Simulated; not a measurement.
The radium ion Ra2+ inside a hard spherical wall (all orbitals vanish at R), configuration held at [Rn] and not refilled when levels cross. Calculated with a radial shooting solver on a logarithmic mesh with Libxc functionals: scalar-relativistic Kohn-Sham, r2SCAN, spin-polarised, spherical densities, finite nucleus; meta-GGA in the generalised Kohn-Sham scheme; Fermi nuclear charge, rms radius 5.7211 fm. Eigenvalues in eV for spin up, with the zero of energy where the potential of the charges vanishes at infinity; a dash marks a level that is unbound or too diffuse for the functional's potential to be trusted. A positive occupied level is held by the wall or, in an anion where self-interaction has pushed it up, behind a barrier. The pressure on the wall is -dE/dV.

R (bohr),E (hartree),kinetic (hartree),e(5p),e(5d),e(6s),e(6p),"e(7s, empty)","e(6d, empty)",pressure (GPa)
free,-24965.3845,28833.291,-175.31,-82.943,-48.029,-29.107,-11.220,-10.765,0
20,-24965.3845,28833.291,-175.31,-82.943,-48.029,-29.107,-11.220,-10.765,< 0.0001
15,-24965.3845,28833.291,-175.31,-82.943,-48.029,-29.107,-11.220,-10.765,< 0.0001
12,-24965.3845,28833.291,-175.31,-82.943,-48.029,-29.107,-11.219,-10.765,< 0.0001
3.5,-24964.8382,28837.094,-169.63,-77.523,-43.602,-23.538,17.077,1.677,233
2.5,-24960.1424,28859.896,-150.83,-60.053,-23.787,3.724,103.38,45.083,4660
1.5,-24890.5059,29113.528,-53.260,45.352,181.24,255.50,651.18,351.88,240000

Time and hardware: 7 timed runs behind this took 0.19 to 0.24 s of wall time each (median 0.22 s), on one thread (processor not recorded).
